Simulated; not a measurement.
Relaxations of different proposals for one formula. [BCl2]+. Multiplicity 1 throughout.

Atoms are numbered as in this geometry, which each start damages in one way:

```xyz
3

Cl    -1.5715    -0.0475     0.0265
B      0.0001    -0.0022     0.0000
Cl     1.5714     0.0497    -0.0265
```
Charge +1, spin multiplicity 1.

Level of theory: PBE/def2-TZVP, restricted as run.

|  | start | first stationary point | final structure | point group | ΔE (kcal/mol) |
|---|---|---|---|---|---|
| A | every atom displaced at random, sigma 0.30 A | minimum | same bonds | D∞h | 0.0 |
| B | bond Cl1-B2 stretched by 0.9 A | minimum | same bonds | D∞h | 0.0 |
| C | all coordinates scaled by 1.25 | minimum | same bonds | D∞h | 0.0 |
| D | positions of B2 and Cl3 exchanged | minimum | lost Cl–B; formed Cl–Cl (bonds: 1 B–Cl, 1 Cl–Cl) | C∞v | 144.5 |
| E | every atom displaced at random, sigma 0.10 A | minimum | same bonds | D∞h | 0.0 |

ΔE is the electronic energy of the final structure above the lowest one found. Bonds are judged by distance (1.2 times the sum of covalent radii, 1.32 for bridging hydrogen, 1.5 where pieces are held stiffly; atoms across a flat four-ring of two O, N, S or halogen bridges, and doubly bridged s-block atoms, are not joined). These are local relaxations, not a global search.
